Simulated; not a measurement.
A set of 12 reactions (group exchange), with CCSD(T)/CBS values in kJ/mol:

```csv
reaction,ΔE
`CC[Se]B(O)O` + `FC(F)F` → `OB(O)[Se]C(F)(F)F` + `CC`,24.1
`P[SiH]1CS1` + `CCO[SiH3]` → `CCO[SiH2]P` + `C1[SiH2]S1`,4.1
`FC[SiH2][SnH2][F]` + CH₄ → `C[SiH2][SnH2][F]` + `CF`,-20.3
`C=CB(S)Cl` + `FC[SiH2]F` → `C=CB(S)[SiH2]F` + `FCCl`,143.2
`C[Si](O)([AlH2])S` + `C1O[SiH2][SiH2]1` → `[AlH2][CH]1O[SiH2][SiH2]1` + `C[SiH](O)S`,2.9
`[CH3][AlH2]` + `OB[SiH](O)F` → `OB[SiH](F)[AlH2]` + CH₃OH,213.6
`B[SiH2]O[SiH2]F` + `C=C` → `C=C[SiH2]O[SiH2]F` + BH₃,-27.1
`C#C[Se]C` + `[F][Ga]([F])[F]` → `C[Se][Ga]([F])[F]` + `C#CF`,71.0
`[F][Ge]([F])([SiH3])[Cl]` + CH₄ → `[CH3][Ge]([F])([SiH3])[Cl]` + H–F,67.3
`CN(C)[Si]N(C)C` + CH₄ → `C[Si]N(C)C` + `CNC`,93.6
`C=CCC=O` + `[ZnH2]` → `O=C[CH2][ZnH]` + `C=C`,-41.3
`[BH2][SnH2][C]#C` + `[CH3][GaH2]` → `B[CH2][GaH2]` + `C#[C][SnH3]`,-46.2
```

Isolated molecules relaxed with PBE0-D4/def2-TZVP; ΔE leaves out vibrations. CCSD(T)/CBS adds triple-zeta CCSD(T) − MP2 to the extrapolated MP2 energy (def2 sets, frozen cores). This one scheme is used for every species. Functionals use def2-TZVPP. B3LYP here is the variant with VWN-RPA as its local correlation; programs differ in this. def2 core potentials past Kr. For Ga, Ge, Se, Sn outer-core shells are correlated without core-valence functions, which leaves a few kJ/mol of doubt a bond. Scalar relativity is left out up to krypton. Each species was taken in one conformer, which may not be the lowest. Close contacts that the SMILES don't draw, and that count in the energies: S···Al 2.50 Å in `C[Si](O)([AlH2])S`.

(1) Give the mean, mean absolute and largest difference (level minus CCSD(T)/CBS, kJ/mol) for: PBE0-D4, B3LYP-D4, ωB97M-V, B2PLYP, PBE, r2SCAN, HF/def2-TZVPP, MP2/def2-TZVPP, CCSD(T)/def2-TZVPP, HF/def2-QZVPP, MP2/def2-QZVPP, SCS-MP2/def2-QZVPP, HF/CBS(def2), MP2/CBS(def2). (Best estimate.)

The largest T1 diagnostic in the set is 0.016, for `[ZnH2]` (customary mark 0.02).

CCSD(T)/CBS is a level of theory with its own doubt, and the functionals carry their triple-zeta basis error, so these figures describe this set and don't rank the functionals.

Answers

(1) Computed: 
| level | mean | mean absolute | largest |
| --- | --- | --- | --- |
| PBE0-D4 | -2.2 | 7.3 | -20.0 |
| B3LYP-D4 | -0.7 | 5.5 | 13.8 |
| ωB97M-V | -0.1 | 4.7 | -11.1 |
| B2PLYP | 1.0 | 3.1 | 16.1 |
| PBE | -3.0 | 11.4 | -27.9 |
| r2SCAN | -0.1 | 6.2 | 17.2 |
| HF/def2-TZVPP | 1.9 | 8.1 | 27.5 |
| MP2/def2-TZVPP | 3.3 | 7.0 | 21.3 |
| CCSD(T)/def2-TZVPP | 1.2 | 2.2 | 8.6 |
| HF/def2-QZVPP | 2.3 | 8.8 | 29.9 |
| MP2/def2-QZVPP | 2.8 | 6.8 | 17.7 |
| SCS-MP2/def2-QZVPP | 2.8 | 5.7 | 17.8 |
| HF/CBS(def2) | 2.4 | 8.9 | 30.2 |
| MP2/CBS(def2) | 2.1 | 6.5 | 16.4 |

Wall times of runs on species here (2 to 19 atoms): PBE0-D4/def2-TZVPP single point (45 runs), 0.15 to 15 s each on 2 to 4 threads, plus one NVIDIA H100 GPU for 5 of the runs; wB97M-V/def2-TZVPP single point (45 runs), 0.55 to 21 s each on 2 to 4 threads, plus one NVIDIA H100 GPU for 5 of the runs; MP2/def2-QZVPP single point (30 runs), 3 to 49 s each on 2 to 4 threads, plus one NVIDIA H100 GPU for 5 of the runs; PBE0-D4/def2-TZVP vibrational analysis (33 runs), 1.2 s to 3.7 min each on 2 to 4 threads, plus one NVIDIA H100 GPU for 2 of the runs. They ran on various AMD EPYC, Arm Neoverse and Intel Xeon processors (where recorded). Some hosts and some GPUs were shared, so the times are rough. The program was a development build.
